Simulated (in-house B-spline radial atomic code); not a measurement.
**Solving the quasi-particle equation for 5f of Hs8+**

Configuration [Rn] 5f14, start r2SCAN; correlation leaves out the 14 deepest shells, empty levels kept to 16200 hartree. Computed with an all-electron radial atomic-structure program (B-spline basis): all electrons, scalar-relativistic (spin-free one-electron X2C), finite nucleus, each spin shell either full or empty, empty states to l = 9 with an (l + 1/2)⁻⁴ tail; G0W0 by contour deformation at full frequency.

At the mean-field level ε = -148.227 eV the matrix elements are Σx = -75.426 eV, v_xc = -62.599 eV and Σc(ε) = -0.091 eV, and the slope of the correlation self-energy is dΣc/dω = -0.0318. The quasi-particle energy solves E = ε + Σx − v_xc + Σc(E).

(1) What does the linearised equation give?

(2) How does that compare with the full solution and with static screening?

## Answers

(1) Z = 1/(1 − dΣc/dω) = 1/1.0318 = 0.9692. The first-order shift is Σx − v_xc + Σc(ε) = -75.426 − (-62.599) + (-0.091) = -12.918 eV, so E ≈ ε + Z × shift = -148.227 + 0.9692 × (-12.918) = -160.747 eV.

(2) Solving the equation at full frequency dependence gives E = -160.720 eV, where Σc = 0.335 eV and the weight is 0.965; the linearised value is off by 27 meV. Leaving Z out would give -161.145 eV. Static COHSEX puts -4.681 eV in place of Σc and gives -165.735 eV, 5.02 eV deeper.

The run behind this needed 2 s on one thread of Arm Neoverse N1. The host was shared, so the time is rough.
